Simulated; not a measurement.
`[F][GeH]1[CH2][O]1`. Charge 0, multiplicity 1. Geometry: relaxed with PBE0-D4/def2-TZVP.

```xyz
7

F     1.053    0.079    1.977
Ge   -0.245    0.133    0.837
C     0.177    0.096   -0.997
O    -0.119   -1.183   -0.389
H    -1.548    0.219    1.611
H    -0.537    0.424   -1.752
H     1.219    0.232   -1.287
```

(1) What is the dipole moment at r2SCAN/def2-TZVPP? (An estimate is asked.)

(2) And with PBE, B3LYP, ωB97M-V? (An estimate is asked.)

(3) Give the Mulliken charges with r2SCAN, PBE, ωB97M-V in def2-TZVPP. (Estimate.)

Results:

(1) The program gave: 2.57 D, with components (-1.49, 2.00, -0.59) D in this frame, pointing from negative to positive charge.

(2) The program gave: PBE 2.48 D, B3LYP 2.72 D, ωB97M-V 2.76 D.

(3) The program gave:
```
atom  r2SCAN    PBE  ωB97M-V
  F1   -0.36  -0.32    -0.36
 Ge2    0.60   0.55     0.62
  C3    0.00  -0.09    -0.13
  O4   -0.43  -0.36    -0.42
  H5    0.02   0.02     0.05
  H6    0.08   0.10     0.12
  H7    0.08   0.11     0.13
```

B3LYP here is the variant with VWN-RPA as its local correlation; programs differ in this.

Wall times of runs on this molecule (7 atoms): PBE0-D4/def2-TZVPP single point, 3.1 s; B97M-V/def2-TZVPP single point, 9.5 s; PBE0-D4/def2-TZVP relaxation, 32 s; PBE0-D4/def2-TZVP vibrational analysis, 1.8 min. They ran on 2 threads of Arm Neoverse V1. The hosts were shared, so the times are rough. The program was a development build.
